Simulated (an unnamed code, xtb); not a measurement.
C3H9NSi2: 4 structures ranked

4 gas-phase structures of C3H9NSi2, from a drawn sample of its isomers (lower ones may exist). Each was relaxed with GFN2-xTB:

A. `[SiH3]N1C=CC[SiH2]1`, a singlet
B. `[SiH3]N([SiH3])C1=CC1`, a singlet
C. `CN1[SiH2]C=C1[SiH3]`, a singlet
D. `N[Si@@H]1C=CC[SiH2]1`, a singlet

Question: Make a reasoned guess at their ranking by r2SCAN-D4/def2-SVP single-point energy.

Answer: Calculated order at r2SCAN-D4/def2-SVP: A (0.0), D (3.4), C (41.1), B (53.3) kcal/mol.

Energies above the lowest of each column, in kcal/mol; the last columns are at PBE0-D3(BJ)/def2-SVP geometries and were run for some of them only (a dash: not run or not comparable):

```csv
structure,GFN2-xTB,HF/STO-3G,r2SCAN-D4/def2-SVP,PBE0-D3(BJ)/def2-SVP,CCSD(T)/def2-SVP + ΔMP2/def2-TZVPP
A,0.0,0.0,0.0,0.0,0.0
D,44.9,11.7,3.4,3.2,4.1
C,45.0,49.7,41.1,40.3,42.7
B,40.3,69.5,53.3,–,–
```

Every level run on A puts it lowest or level with the lowest. Flexible structures stand in one conformer each, not always the lowest. Frequencies (GFN2-xTB) were run for A, C, D alone. The ΔMP2 step shifts differences by up to 5.2 kcal/mol, which makes them less sure. ΔMP2 is the change of the MP2 energy from the smaller to the larger basis.

Over these structures GFN2-xTB departs from r2SCAN-D4/def2-SVP by 16.7 kcal/mol on average once a common shift is removed. The r2SCAN-D4/def2-SVP energy: about 2 s on a shared host (unnamed code).

Hardware used for the timed runs behind this: 4 threads of Arm Neoverse V1. The machines were shared, and the unnamed code was a development build.
